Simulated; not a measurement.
Reactions of CH$_{6}$ClGaGe (`[Cl][GaH][CH2][GeH3]`).

Gas-phase electronic energies from the program, PBE0-D4/def2-TZVP geometries. CCSD(T)/CBS adds triple-zeta CCSD(T) − MP2 to the extrapolated MP2 energy (def2 sets, frozen cores). This one scheme is used for every species. Triplets are unrestricted, without spin–orbit coupling. For Ga, Ge, Se outer-core shells are correlated without core-valence functions, which leaves a few kJ/mol of doubt a bond. Scalar relativity is left out up to krypton. Each species was taken in one conformer, which may not be the lowest.

Task: Order these by ΔE at CCSD(T)/CBS, lowest first. (Best estimate.)
A. `[Cl][GaH][CH2][GeH3]` → `[CH2]` (triplet) + `[Cl][GaH][GeH3]`
B. `[Cl][GaH][CH2][GeH3]` + `NCN` → `NC[NH][GaH][Cl]` + `[CH3][GeH3]`
C. `[Cl][GaH][CH2][GeH3]` + HCl → `[Cl][GaH][Cl]` + `[CH3][GeH3]`
D. `[Cl][GaH][CH2][GeH3]` + `O=C[SeH]` → `O=C[Se][GeH3]` + `[CH3][GaH][Cl]`
E. `[Cl][GaH][CH2][GeH3]` + ethylene → `C=[CH][GaH][Cl]` + `[CH3][GeH3]`
F. `[Cl][GaH][CH2][GeH3]` + `C=C(N)O` → `C=C(N)[O][GeH3]` + `[CH3][GaH][Cl]`
G. `[Cl][GaH][CH2][GeH3]` + CH₃SH → `C[S][GaH][Cl]` + `[CH3][GeH3]`

Result: C (-109.9 kJ/mol), G (-88.9 kJ/mol), D (-71.4 kJ/mol), B (-49.8 kJ/mol), F (-25.5 kJ/mol), E (+3.5 kJ/mol), A (+433.7 kJ/mol).

Largest T1 diagnostic: 0.015, for `O=C[SeH]`.

Wall-clock times of runs on species here (2 to 12 atoms): PBE0-D4/def2-TZVP relaxation (17 runs), 0.65 to 66 s each; PBE0-D4/def2-TZVP vibrational analysis (14 runs), 1.5 s to 4.6 min each. They ran on 2 to 4 threads of various AMD EPYC, Arm Neoverse and Intel Xeon processors (where recorded). Some hosts were shared, and the program was a development build.
